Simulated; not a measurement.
```yaml
crystal:
  periodic: [false, false, false]
  atoms:
    - {symbol: I, position_ang: [-2.137235, -1.359283, 1.062094]}
    - {symbol: C, position_ang: [-1.619582, 4.175959, 2.087582]}
    - {symbol: C, position_ang: [-0.964929, 4.228309, 0.848331]}
    - {symbol: C, position_ang: [-0.398052, 3.062227, 0.298065]}
    - {symbol: C, position_ang: [-0.511751, 1.876431, 1.025478]}
    - {symbol: I, position_ang: [0.664881, 0.162249, 0.181746]}
    - {symbol: C, position_ang: [0.902780, -1.776235, -0.937878]}
    - {symbol: C, position_ang: [1.535578, -1.630145, -2.173382]}
    - {symbol: C, position_ang: [1.884662, -2.800964, -2.874270]}
    - {symbol: C, position_ang: [1.592743, -4.060770, -2.330852]}
    - {symbol: C, position_ang: [0.949149, -4.165002, -1.086121]}
    - {symbol: C, position_ang: [0.583436, -3.006703, -0.376661]}
    - {symbol: C, position_ang: [-1.168371, 1.784443, 2.248977]}
    - {symbol: C, position_ang: [-1.717099, 2.961576, 2.788066]}
    - {symbol: H, position_ang: [-2.067426, 5.088675, 2.509275]}
    - {symbol: H, position_ang: [-0.900433, 5.175564, 0.290703]}
    - {symbol: H, position_ang: [0.115397, 3.093627, -0.675700]}
    - {symbol: H, position_ang: [1.757406, -0.636837, -2.594675]}
    - {symbol: H, position_ang: [2.374832, -2.716691, -3.856662]}
    - {symbol: H, position_ang: [1.860137, -4.972096, -2.887145]}
    - {symbol: H, position_ang: [0.721788, -5.153439, -0.657737]}
    - {symbol: H, position_ang: [0.041867, -3.068580, 0.582123]}
    - {symbol: H, position_ang: [-1.271560, 0.817174, 2.766269]}
    - {symbol: H, position_ang: [-2.228218, 2.920521, 3.762374]}
basis:
  gaussian: {orbitals: def2-SVPD, nuclear_model: gaussian}
hamiltonian: {xc: {name: HF}, dispersion: d4}
scf: {omitted_lower_state_checks: [starts]}
output: {forces: true}
```

```sh
$ dft run in.yaml --threads 4 --pin off --events-out ev --progress --plain --max-ram 6963MiB
```

Shortened log:

```
Functional definition: HF
4098 factors; integrals over basis functions are off by at most 9.8e-4 eV
mean field evaluation 1: about -28647.2566 eV, gradient 4.4e1 eV
mean field evaluation 2: about -28648.3210 eV, gradient 4.4e1 eV
mean field evaluation 4: about -28655.0246 eV, gradient 9.0e0 eV
mean field evaluation 8: about -28655.3131 eV, gradient 6.2e-1 eV
mean field -28655.31779533 eV, -1053.0635057062 hartree, gradient 2.7e-5 eV, S^2 0.000000; 0 other end points of the search recorded, 0 dependent functions left out
reference -28655.31779533 eV, -1053.0635057062 hartree; 66, 66 occupied and 324, 324 virtual orbitals, 4098 factors
Total energy: -28658.47180995 eV, -1053.1794136059 hartree
Atom 0 at    -2.137235    -1.359283     1.062094 Å, force    -0.214014    -0.056627    -0.004332 eV/Å
Atom 1 at    -1.619582     4.175959     2.087582 Å, force     0.061688    -0.170303    -0.108766 eV/Å
Atom 2 at    -0.964929     4.228309     0.848331 Å, force     0.019003    -0.207235     0.067678 eV/Å
Atom 3 at    -0.398052     3.062227     0.298065 Å, force    -0.010585    -0.131064     0.056792 eV/Å
Atom 4 at    -0.511751     1.876431     1.025478 Å, force    -0.520070     0.172773    -0.006024 eV/Å
Atom 5 at     0.664881     0.162249     0.181746 Å, force     0.695525     0.274912    -0.000402 eV/Å
Atom 6 at     0.902780    -1.776235    -0.937878 Å, force    -0.315247    -0.347162    -0.278298 eV/Å
Atom 7 at     1.535578    -1.630145    -2.173382 Å, force    -0.062191     0.008200     0.109643 eV/Å
Atom 8 at     1.884662    -2.800964    -2.874270 Å, force    -0.097809     0.055739     0.198023 eV/Å
Atom 9 at     1.592743    -4.060770    -2.330852 Å, force    -0.076734     0.169484     0.086079 eV/Å
Atom 10 at     0.949149    -4.165002    -1.086121 Å, force     0.056789     0.274059    -0.028105 eV/Å
Atom 11 at     0.583436    -3.006703    -0.376661 Å, force    -0.039157     0.010531     0.125545 eV/Å
Atom 12 at    -1.168371     1.784443     2.248977 Å, force     0.028730    -0.081337     0.028971 eV/Å
Atom 13 at    -1.717099     2.961576     2.788066 Å, force     0.173599    -0.076797    -0.203304 eV/Å
Atom 14 at    -2.067426     5.088675     2.509275 Å, force     0.314199    -0.626414    -0.290641 eV/Å
Atom 15 at    -0.900433     5.175564     0.290703 Å, force    -0.031608    -0.664317     0.393941 eV/Å
Atom 16 at     0.115397     3.093627    -0.675700 Å, force    -0.389635    -0.029304     0.717077 eV/Å
Atom 17 at     1.757406    -0.636837    -2.594675 Å, force    -0.175159    -0.735551     0.312845 eV/Å
Atom 18 at     2.374832    -2.716691    -3.856662 Å, force    -0.333175    -0.053928     0.696072 eV/Å
Atom 19 at     1.860137    -4.972096    -2.887145 Å, force    -0.177347     0.629469     0.384132 eV/Å
Atom 20 at     0.721788    -5.153439    -0.657737 Å, force     0.148897     0.702202    -0.302893 eV/Å
Atom 21 at     0.041867    -3.068580     0.582123 Å, force     0.499169     0.035571    -0.834876 eV/Å
Atom 22 at    -1.271560     0.817174     2.766269 Å, force     0.092413     0.826118    -0.425104 eV/Å
Atom 23 at    -2.228218     2.920521     3.762374 Å, force     0.352718     0.020983    -0.694051 eV/Å
Dipole moment:     1.068647     0.665983    -0.494271 e Å
Checks for a lower state left out: starts
```

It took 44 s on 4 threads of Arm Neoverse V1 on a shared host, peak host memory 3 GiB.

In the def2 sets I takes a core potential; there is no spin–orbit coupling. The restricted singlet is unstable towards broken spin symmetry in Hartree–Fock (as tested in another run); at RHF/def2-SVPD this wasn't settled.
